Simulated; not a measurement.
`[CH3][AlH][Se]C` + `CC=S` → `C[Se]CC=S` + `[CH3][AlH2]`  (formal exchange of groups at the Se–Al bond)

Program: an electronic-structure code. Geometries: PBE0-D4/def2-TZVP. ΔE: electronic, gas phase. CBS: MP2 limit from def2 TZ/QZ plus the TZ coupled-cluster correction, frozen cores. This one scheme is used for every species. For Se outer-core shells are correlated without core-valence functions, which leaves a few kJ/mol of doubt a bond. Scalar relativity is left out up to krypton. Each species was taken in one conformer, which may not be the lowest.

```
          species  MP2/def2-QZVPP energy (Eh)
`[CH3][AlH][Se]C`                 -2722.75600
           `CC=S`                  -476.17102
      `C[Se]CC=S`                 -2915.86809
    `[CH3][AlH2]`                  -283.00176
```

Task: Work out ΔE.

Result: ΔE = (-2915.86809) + (-283.00176) − (-2722.75600) − (-476.17102) = 0.05717 Eh = +150.1 kJ/mol. CCSD(T)/CBS gives +154.8 kJ/mol.

Largest T1 diagnostic among the species: 0.016.

The D4 term adds −7.3 kJ/mol with B3LYP and −3.8 kJ/mol with PBE0; it sums over pairs of atoms, weighted by their polarisabilities, and B3LYP, whose exchange is more repulsive, gets the larger term. In def2-TZVPP, CCSD(T) changes the Hartree–Fock value by −18.4 kJ/mol (the triples alone add −3.8 kJ/mol) and MP2 changes it by −22.0 kJ/mol. From PBE to PBE0 (25 % exact exchange), in def2-TZVPP and without D4, ΔE moves by +6.5 kJ/mol.

B3LYP here is the variant with VWN-RPA as its local correlation; programs differ in this.

Wall-clock times of runs on species here (7 to 11 atoms): PBE0-D4/def2-TZVPP single point (4 runs), 1 to 4.8 s each on 2 to 4 threads; PBE0-D4/def2-TZVP vibrational analysis (3 runs), 28 s to 2.9 min each on 2 to 4 threads; MP2/def2-QZVPP single point (3 runs), 7 to 45 s each on 4 threads; CCSD(T)/def2-QZVPP single point, 6.2 min on 2 threads. The processor was Arm Neoverse V1 (where recorded). Some hosts were shared with other jobs. The program was a development build.
